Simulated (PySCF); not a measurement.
C$_{2}$H$_{4}$Cl (SMILES C[CH-]Cl), charge -1, singlet, geometry from GFN2-xTB (in this run its highest filled SCF level lies above zero, so its values depend strongly on the basis, on diffuse functions most of all); CAMB3LYP/def2-SVP (PySCF).

This input is right and runs as meant.

Input for PySCF:
```python
from pyscf import gto, scf, dft

mol = gto.M(
    atom='''
C    -0.04236295    0.94301768    0.11643630
C     1.46068694    0.70302549   -0.00366344
Cl   -0.80766603   -0.77835367    0.01458756
H    -0.36931829    1.35703846   -0.87902207
H     1.94738318    1.68689299   -0.01568052
H     1.83394692    0.15833098    0.87083844
H     1.80836665    0.15349103   -0.90076143
''',
    basis='def2-svp',
    charge=-1,
    verbose=3,
)

mf = dft.RKS(mol)
mf.xc = 'camb3lyp'
mf.kernel()
```

It converges to -538.51149 Eh.

Edit:
```diff
 mf.xc = 'camb3lyp'
+mf.grids.level = 0
 mf.kernel()
```

Question: What does the program do after this edit?

Answer: grids.level = 0 is too coarse. The run ends without an error, but with the wrong result: -538.44843 Eh against -538.51149 Eh for the correct input (39.57 kcal/mol). Signs: electrons on the grid 33.989 in place of 34.000.

Edit:
```diff
 ''',
-    basis='def2-svp',
+    basis='def-svp',
     charge=-1,
```

Question: What happens when this is run?

Answer: The basis name is misspelt as def-svp. The run stops with an error: `pyscf.lib.exceptions.BasisNotFoundError: def-svp`.

Edit:
```diff
-H     1.83394692    0.15833098    0.87083844
```

Question: What does the program do after this edit?

Answer: The line of atom 6 (H) was lost. The run stops with an error: `RuntimeError: Electron number 33 and spin 0 are not consistent`.
